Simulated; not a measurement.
Results of a calculation; reference values are marked as such.
Species: Lu2+. Configuration: [Xe] 4f14 6s1. Level of theory: Dirac Kohn-Sham, LDA (Slater exchange, Perdew-Zunger correlation), spin-unpolarised, spherical densities, finite nucleus; Fermi nuclear charge, rms radius 5.37 fm (a radial shooting solver on a logarithmic mesh with Libxc functionals).

Unscreened Slater integrals over Kohn-Sham orbitals (hartree). Large and small components are both included.

| integral | value |
|---|---|
| F0(6s1/2,6s1/2) | 0.29661 |
| F0(6s1/2,4f7/2) | 0.38620 |
| G3(6s1/2,4f7/2) | 0.015092 |
| F0(6s1/2,4f5/2) | 0.38669 |
| G3(6s1/2,4f5/2) | 0.014635 |
| F0(6s1/2,5p3/2) | 0.36349 |
| G1(6s1/2,5p3/2) | 0.034966 |
| F0(4f7/2,4f7/2) | 1.2919 |
| F2(4f7/2,4f7/2) | 0.60387 |
| F4(4f7/2,4f7/2) | 0.37694 |
| F6(4f7/2,4f7/2) | 0.27064 |
| F0(4f7/2,4f5/2) | 1.3042 |
| F2(4f7/2,4f5/2) | 0.61031 |
| F4(4f7/2,4f5/2) | 0.38109 |
| G2(4f7/2,4f5/2) | 0.60839 |
| G4(4f7/2,4f5/2) | 0.37995 |
| G6(4f7/2,4f5/2) | 0.27286 |
| F0(4f7/2,5p3/2) | 0.77326 |
| F2(4f7/2,5p3/2) | 0.25231 |
| G2(4f7/2,5p3/2) | 0.12752 |
| G4(4f7/2,5p3/2) | 0.098387 |
| F0(4f5/2,4f5/2) | 1.3168 |
| F2(4f5/2,4f5/2) | 0.61702 |
| F4(4f5/2,4f5/2) | 0.38544 |
| F0(4f5/2,5p3/2) | 0.77605 |
| F2(4f5/2,5p3/2) | 0.24956 |
| G2(4f5/2,5p3/2) | 0.12327 |
| G4(4f5/2,5p3/2) | 0.095623 |
| F0(5p3/2,5p3/2) | 0.63764 |
| F2(5p3/2,5p3/2) | 0.34226 |

The run behind this took 0.16 s of wall time on one thread (processor not recorded).
